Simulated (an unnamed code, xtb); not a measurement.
One start, two levels: Ta(O)F3 (intended: SMILES [O]=[Ta]([F])([F])[F]), every atom displaced at random, sigma 0.30 A.

```xyz
5

Ta    -0.2062    -0.0803    -0.0510
O     -0.9839     0.3283    -1.3510
F      1.3077     1.4026     0.1397
F      0.8578    -1.6220    -0.2126
F     -0.9754    -0.0286     1.4748
```
Charge 0, spin multiplicity 1.

With GFN2-xTB as run in xtb 6.7.1 the first stationary point (minimum) lies 85.1 kJ/mol below the start; the intended bonds are there; point group C3v.

Task: What does PBE0/def2-TZVP with def2 ECPs, restricted (unnamed code) give from the same start?

Result: The same connectivity: the first stationary point (minimum) lies 220.0 kJ/mol below the start; the intended bonds are there; point group C3v.
Bond lengths (Å): Ta1–O2 1.707, Ta1–F3 1.867, Ta1–F4 1.867, Ta1–F5 1.867; angles (°): O2–Ta1–F3 107.7, O2–Ta1–F4 107.7, O2–Ta1–F5 107.7, F3–Ta1–F4 111.2, F3–Ta1–F5 111.2, F4–Ta1–F5 111.2. Spin–orbit coupling is left out, which matters for heavy atoms. Bonds are judged by distance (1.2 times the sum of covalent radii, 1.32 for bridging hydrogen, 1.5 where pieces are held stiffly; atoms across a flat four-ring of two O, N, S or halogen bridges, and doubly bridged s-block atoms, are not joined).
